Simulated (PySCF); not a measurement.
From one molecule to another.

First species: C4H8Cl2OSi.
Structure used (GFN2-xTB), in Å, numbered top down from 1:
```
atom  x, y, z in Å
C1     3.253   -0.332    0.464
C2     2.409   -1.052   -0.248
O3     1.076   -0.845   -0.351
Si4    0.050    0.259    0.248
Cl5    0.530    2.120   -0.368
C6    -1.608   -0.278   -0.501
C7    -2.696    0.733   -0.217
Cl8   -4.262    0.196   -0.897
H9     4.299   -0.572    0.484
H10    2.925    0.515    1.040
H11    2.721   -1.905   -0.837
H12    0.045    0.264    1.709
H13   -1.904   -1.245   -0.095
H14   -1.513   -0.409   -1.581
H15   -2.477    1.698   -0.671
H16   -2.855    0.862    0.853
```

Second species: C4H7O2 (charge +1).
Z-matrix (Å and degrees, GFN2-xTB geometry), rows numbered from 1:
```
C 
C   1  1.4618
O   2  1.2775  1  121.98
C   3  1.4390  2  109.62  1  -179.33
C   4  1.5419  3  102.50  2    -0.16
O   2  1.2789  1  122.21  3  -179.55
H   1  1.0936  2  109.49  3   112.66
H   1  1.0912  2  110.37  3  -131.01
H   1  1.0872  2  110.77  3    -8.03
H   4  1.0928  3  108.21  2   120.70
H   4  1.0926  3  108.15  2  -121.04
H   5  1.0926  4  114.12  3   116.72
H   5  1.0926  4  114.15  3  -116.70
```

Levels: PBE0/def2-SVPD for HOMO energy, LUMO energy, HOMO–LUMO gap, static isotropic polarisability and electronic spatial extent ⟨r²⟩ about the centre of nuclear charge; TDDFT PBE0/def2-SVPD for lowest singlet excitation; TDA PBE0/def2-SVPD for lowest triplet excitation (Tamm–Dancoff); GFN2-xTB for rotational constant A and rotational constant C. Geometries: GFN2-xTB. Each structure is a single optimised conformer of the isolated species, non-relativistic unless stated; the electronic structure was computed with PySCF and density fitting.

Dipoles, sizes and rotational constants follow the conformer. The torsions of the flexible species, by atom-mapped SMILES:
- `[CH2:1]=[CH:2][O:3][Si@@H:4]([Cl:5])[CH2:6][CH2:7][Cl:8]`: C1–C2–O3–Si4 2°, C2–O3–Si4–Cl5 61°, O3–Si4–C6–C7 -172°, Si4–C6–C7–Cl8 -179°

```
                                                         property    column X   column Y
                                                      HOMO energy    -7.44 eV  -14.63 eV
                                                      LUMO energy    -0.09 eV   -6.74 eV
                                                    HOMO–LUMO gap     7.35 eV    7.89 eV
                                        lowest singlet excitation     6.49 eV    6.76 eV
                         lowest triplet excitation (Tamm–Dancoff)     4.40 eV    5.53 eV
                                  static isotropic polarisability    104.0 au    47.5 au
electronic spatial extent ⟨r²⟩ about the centre of nuclear charge  2411 bohr²  503 bohr²
                                            rotational constant A   2.526 GHz  7.882 GHz
                                            rotational constant C   0.429 GHz  2.523 GHz
```

Task: Which column belongs to which species?

Result: Column X is the first species and column Y the second. The first has 16 atoms and 88 electrons, the second 13 and 46; their charges are 0 and +1, their HOMO energies -7.44 eV and -14.63 eV.

Task: How does each property change from the first species to the second?

Result: HOMO energy -7.19 eV; LUMO energy -6.65 eV; HOMO–LUMO gap +0.54 eV; lowest singlet excitation +0.27 eV; lowest triplet excitation (Tamm–Dancoff) +1.13 eV; static isotropic polarisability -56.5 au; electronic spatial extent ⟨r²⟩ about the centre of nuclear charge -1908 bohr²; rotational constant A +5.356 GHz; rotational constant C +2.094 GHz.

On the first: In wavenumbers S1 is 52300 cm⁻¹ (1 eV = 8065.54 cm⁻¹). The vertical singlet–triplet gap S1 − T1 is 2.09 eV (TDDFT singlet less Tamm–Dancoff triplet; S1: HOMO→LUMO, weight 0.84; T1: HOMO→LUMO+1, weight 0.43, beside HOMO→LUMO, weight 0.38).

On the second: The principal polarisabilities are 37.2, 45.9 and 59.5 au; their mean is the isotropic value. The vertical singlet–triplet gap S1 − T1 is 1.23 eV (TDDFT singlet less Tamm–Dancoff triplet; S1: HOMO→LUMO, weight 0.98; T1: HOMO→LUMO, weight 0.94).

Cost: of two timed runs behind this (TDDFT PBE0/def2-SVPD; inputs of 13 to 16 atoms), the shorter needed 33 s of wall time and the longer 2.1 min, on one thread of Arm Neoverse V1 (where recorded). Some hosts were shared, so the times are rough.
